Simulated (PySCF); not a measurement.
In(H)(Cl)2(HOMe) (CH5Cl2InO), SMILES OC.[Cl][InH][Cl] (of its parts, which are bonded in the computed structure), neutral, multiplicity 1.

Coordinates come from a PBE0-D3(BJ)/def2-SVP optimisation. The def2 effective core potentials stand for the cores of In; spin–orbit coupling is left out.

Calculation: M06-2X/def2-TZVP (PySCF).

Gas-phase values at a fixed geometry.

```json
{
  "total_energy": "-1226.91321 hartree",
  "highest_occupied_level": "-9.76 eV",
  "lowest_empty_level": "-0.32 eV",
  "orbital_gap": "9.44 eV",
  "dipole_moment": "3.90 D",
  "quadrupole, principal values (traceless, Buckingham form, about the centre of nuclear charge)": "-12.50, -4.56, 17.06 D·Å",
  "mean_static_polarisability": "75.7 bohr³ (11.22 Å³)",
  "polarisability_principal_values": "69.1, 74.4, 83.6 bohr³"
}
```
